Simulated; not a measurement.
A set of 12 reactions (ligand exchange), with CCSD(T)/CBS values in kJ/mol:

```tsv
reaction	ΔE
`O[SiH2]F` + `O[SiH](F)F` → `F[SiH2]O[SiH](F)F` + H₂O	-17.7
`BC1(B)C[SiH2]1` + `N=CO` → `BOC=N` + `BC1C[SiH2]1`	-64.8
`[AlH2][CH]1C[SiH2]1` + `O=CN[SiH3]` → `O=C[N]([AlH2])[SiH3]` + `C1C[SiH2]1`	-64.8
`[SiH3][S][GaH][SiH3]` + `CC(N)S` → `CC(S)N[SiH3]` + `[SiH3][GaH][SH]`	6.4
`SC[SiH2]S` + `[SiH3]S` → `[SiH3]S[SiH2]S` + CH₃SH	-64.9
`C[SiH](Cl)N=C=O` + `OC=S` → `C[SiH](Cl)OC=S` + `N=C=O`	3.2
`O/C=[C](\[AlH2])[SiH3]` + H₂Se → `[AlH2][SeH]` + `O/C=C/[SiH3]`	-100.5
`C[SiH](N)[CH2][AlH2]` + `O[SiH3]` → `C[SiH](N)O[SiH3]` + `[CH3][AlH2]`	-117.9
`NC(=O)[SiH2]Cl` + `C=CCN` → `C=CCN[SiH2]Cl` + `NC=O`	-82.6
`O=COC[SiH2]S` + `OCS` → `OCS[SiH2]S` + `COC=O`	-95.3
`BO[Si](C)(O)O` + `BS` → `BSB` + `C[Si](O)(O)O`	67.5
`C=N[SiH2][SiH2]O` + H–F → `O[SiH2][SiH2]F` + `C=N`	-83.3
```

Isolated molecules relaxed with PBE0-D4/def2-TZVP; ΔE leaves out vibrations. CBS: MP2 limit from def2 TZ/QZ plus the TZ coupled-cluster correction, frozen cores. This one scheme is used for every species. Double bonds are as drawn, so ΔE can hold a change between cis and trans. DFT in def2-TZVPP. B3LYP here is the variant with VWN-RPA as its local correlation; programs differ in this. For Ga, Se outer-core shells are correlated without core-valence functions, which leaves a few kJ/mol of doubt a bond. Scalar relativity is left out up to krypton. One conformer a species, not always the lowest.

(1) Give the mean, mean absolute and largest difference (level minus CCSD(T)/CBS, kJ/mol) for: r2SCAN-D4, PBE0-D4, B3LYP-D4, ωB97M-V, B2PLYP, PBE, r2SCAN, B3LYP, HF/def2-TZVPP, MP2/def2-TZVPP, SCS-MP2/def2-TZVPP, CCSD/def2-TZVPP, HF/def2-QZVPP, SCS-MP2/def2-QZVPP. (Estimate.)

The largest T1 diagnostic in the set is 0.018, for `N=C=O` (customary mark 0.02).

CCSD(T)/CBS is a level of theory with its own doubt, and the functionals carry their triple-zeta basis error, so these figures describe this set and don't rank the functionals.

Results:

(1) Computed: 
```
             level  mean  mean absolute  largest
         r2SCAN-D4   0.7            2.5      6.3
           PBE0-D4   2.6            4.2      7.0
          B3LYP-D4  -0.5            3.0      8.5
           ωB97M-V   0.9            2.3      5.9
            B2PLYP  -1.1            3.5     -7.4
               PBE   4.2            5.0     12.3
            r2SCAN   0.7            2.7      7.5
             B3LYP  -0.9            5.4    -12.1
     HF/def2-TZVPP  -6.1           10.2    -26.3
    MP2/def2-TZVPP   0.0            2.7     -6.0
SCS-MP2/def2-TZVPP  -1.1            2.8     -4.9
   CCSD/def2-TZVPP  -0.7            3.5      6.1
     HF/def2-QZVPP  -6.5           10.9    -28.0
SCS-MP2/def2-QZVPP  -1.4            2.0     -5.0
```

Wall times of runs on species here (2 to 15 atoms): PBE0-D4/def2-TZVPP single point (48 runs), 0.15 to 17 s each on 2 to 4 threads, plus one NVIDIA H100 GPU for 4 of the runs; r2SCAN-D4/def2-TZVPP single point (48 runs), 0.45 to 21 s each on 2 to 4 threads, plus one NVIDIA H100 GPU for 4 of the runs; wB97M-V/def2-TZVPP single point (48 runs), 0.55 to 20 s each on 2 to 4 threads, plus one NVIDIA H100 GPU for 4 of the runs; MP2/def2-QZVPP single point (36 runs), 3.5 to 49 s each on 2 to 4 threads, plus one NVIDIA H100 GPU for 4 of the runs; CCSD(T)/def2-QZVPP single point (11 runs), 0.75 s to 9.2 min each on 2 to 4 threads, plus one NVIDIA H100 GPU for one of the runs; PBE0-D4/def2-TZVP vibrational analysis (35 runs), 0.8 s to 5 min each on 2 to 4 threads. They ran on various AMD EPYC, Arm Neoverse and Intel Xeon processors (where recorded). Some hosts and some GPUs were shared, and the program was a development build.
